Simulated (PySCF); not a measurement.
From one molecule to another.

First species: C₄H₆ClFSi.
SMILES: `C=C1[SiH2][C@@H](Cl)[C@H]1F`

Second species: C4H11NOSi.
SMILES: `C=C[Si@@H](O)N(C)C`

Levels: PBE0/def2-SVPD for dipole moment, HOMO energy, LUMO energy, HOMO–LUMO gap, static isotropic polarisability and electronic spatial extent ⟨r²⟩ about the centre of nuclear charge; TDDFT PBE0/def2-SVPD for lowest singlet excitation; TDA PBE0/def2-SVPD for lowest triplet excitation (Tamm–Dancoff); GFN2-xTB for rotational constant A and rotational constant C. Geometries: GFN2-xTB. Each species is one conformer at its optimised geometry, gas phase, non-relativistic unless stated; the electronic structure was computed with PySCF and density fitting.

Dipoles, sizes and rotational constants follow the conformer. The torsions of the flexible species, by atom-mapped SMILES:
- `[CH2:1]=[CH:2][Si@@H:3]([OH:4])[N:5]([CH3:6])[CH3:7]`: C1–C2–Si3–O4 -62°, C2–Si3–N5–C6 -167°, H–O4–Si3–C2 57°

```csv
property,column X,column Y
dipole moment,1.82 D,3.09 D
HOMO energy,-6.40 eV,-7.85 eV
LUMO energy,-0.61 eV,-1.19 eV
HOMO–LUMO gap,5.79 eV,6.66 eV
lowest singlet excitation,4.68 eV,5.41 eV
lowest triplet excitation (Tamm–Dancoff),4.19 eV,3.98 eV
static isotropic polarisability,85.7 au,86.8 au
electronic spatial extent ⟨r²⟩ about the centre of nuclear charge,1039 bohr²,1043 bohr²
rotational constant A,2.717 GHz,2.265 GHz
rotational constant C,1.267 GHz,1.167 GHz
```

Question: Which column belongs to which species?

Answer: Column X is the second species and column Y the first. The first has 13 atoms and 70 electrons, the second 18 and 64.

Question: How does each property change from the first species to the second?

Answer: dipole moment -1.27 D; HOMO energy +1.45 eV; LUMO energy +0.58 eV; HOMO–LUMO gap -0.87 eV; lowest singlet excitation -0.73 eV; lowest triplet excitation (Tamm–Dancoff) +0.21 eV; static isotropic polarisability -1.1 au; electronic spatial extent ⟨r²⟩ about the centre of nuclear charge -4 bohr²; rotational constant A +0.452 GHz; rotational constant C +0.100 GHz.

On the first: The 8 singlets span 5.41 to 7.04 eV, and their oscillator strengths add up to 0.28.

On the second: No computed singlet falls in the visible range (750 to 380 nm, 1.65 to 3.26 eV); S1 lies 1.42 eV above its blue end.

Timing: of two timed runs behind this (TDDFT PBE0/def2-SVPD; inputs of 13 to 18 atoms), the shorter took 63 s of wall time and the longer 79 s, on one thread of Arm Neoverse N1. The hosts were shared with other jobs, which can slow a run.
